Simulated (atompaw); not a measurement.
# Pseudopotential generation for Ni (Z = 28): PAW (atompaw), PBE, scalar-relativistic.

The input file (atompaw 4.2.0.5):

```
Ni 28
GGA-PBE scalarrelativistic loggrid 1500 logderivrange -3 5 201
4 4 3 0 0 0
4 1 0
3 2 8
0 0 0
c
c
c
v
c
c
v
v
2
3.00 2.35 2.45 2.35
y
1.35
n
y
1.8
n
y
4.15
n
custom polynom vanderbiltortho gaussian
bessel
2.45
2.45
3.00
3.00
1.85
1.85
PWSCFOUT
UPFDX 0.0125d0 UPFXMIN -7.d0 UPFZMESH 28.d0
END
```

Command:

```bash
atompaw < Ni.input > Ni.log
```

Resulting log (summary file):

```
Completed calculations for Ni (AE)

 Exchange-correlation type: GGA, Perdew-Burke-Ernzerhof

 Radial integration grid is logarithmic
 r0 =   2.9784097E-04 h =   8.3395472E-03   n =      1500 rmax =   8.0000000E+01

 Scalar relativistic calculation

 AEatom converged in  44 iterations
   nz     =  28.00
   delta  =       6.976683904586E-17

 All Electron Orbital energies:
  n  l      occupancy      energy
  1  0      2.0000000E+00 -6.0358607E+02
  2  0      2.0000000E+00 -7.2163318E+01
  3  0      2.0000000E+00 -8.1627107E+00
  4  0      2.0000000E+00 -4.1475541E-01
  2  1      6.0000000E+00 -6.2083048E+01
  3  1      6.0000000E+00 -5.2469208E+00
  4  1      0.0000000E+00 -9.0035740E-02
  3  2      8.0000000E+00 -6.5223644E-01

 Total energy
   Total                    :    -3041.07438344092498

 ---
 Completed calculations for Ni (SC)

 Exchange-correlation type: GGA, Perdew-Burke-Ernzerhof

 Radial integration grid is logarithmic
 r0 =   2.9784097E-04 h =   8.3395472E-03   n =      1500 rmax =   8.0000000E+01

 Scalar relativistic calculation

 SCatom converged in   2 iterations
   nz     =  28.00
   delta  =       7.443114027804E-17

 Valence Electron Orbital energies:
  n  l      occupancy      energy
   4  0      2.0000000E+00 -4.1475541E-01
   4  1      0.0000000E+00 -9.0035740E-02
   3  2      8.0000000E+00 -6.5223644E-01

 Total energy
   Total                    :    -3041.07438344444563
   Valence                  :     -185.18230023574358

 PAW parameters:
       lmax =            2
         rc =    3.0176839140733493
        irc =         1107
   rc_shape =    2.3693502200356287
    rc_vloc =    2.4497306057229720
    rc_core =    2.3693502200356287
   Vloc: truncated form - Vps(r)=A.sin(qr)/r for r<rc
   Projector type: polynomial pseudization + Vanderbilt ortho.
   Gaussian compensation charge shape with gausstol =   1.0000E-04

 Number of basis functions     6
 No.   n  nodes  l      Energy         Cp coeff         Occ
  1    4    3    0   -0.4147554E+00 -0.2052123E+03  0.2000000E+01
  2  999    4    0    0.1350000E+01 -0.1158575E+02  0.0000000E+00
  3    4    2    1   -0.9003574E-01  0.2844285E+03  0.0000000E+00
  4  999    3    1    0.1800000E+01  0.2514610E+01  0.0000000E+00
  5    3    0    2   -0.6522364E+00  0.1230187E+01  0.8000000E+01
  6  999    1    2    0.4150000E+01 -0.4675801E+01  0.0000000E+00

 Eigenvalues of overlap operator (in the basis of projectors):
    1        1.22326330E-01
    2        1.42447307E-01
    3        7.91637764E-01
    4        2.28577429E+01
    5        3.28049297E+01
    6        4.46782671E+02

 Orbital leakage outside PAW augmentation regions
   orb  is_core?  %out_of_sphere
   1 0    T           0.00
   2 0    T           0.00
   3 0    T           0.00
   4 0    F          36.13
   2 1    T          -0.00
   3 1    T           0.00
   4 1    F          72.39
   3 2    F           1.20

 Summary of PAW energies
   Total valence energy     :   -185.18230038298114
   Smooth energy            :     24.74040188966001
   One center               :   -209.92270227264115
   Smooth kinetic           :     15.11455028343745
   Vloc energy              :      5.09225843331321
   Smooth exch-corr         :     -3.40576163046647
   One-center xc            :   -123.04863340158981
```

The run took about 5.9 s on one core of a shared server CPU.
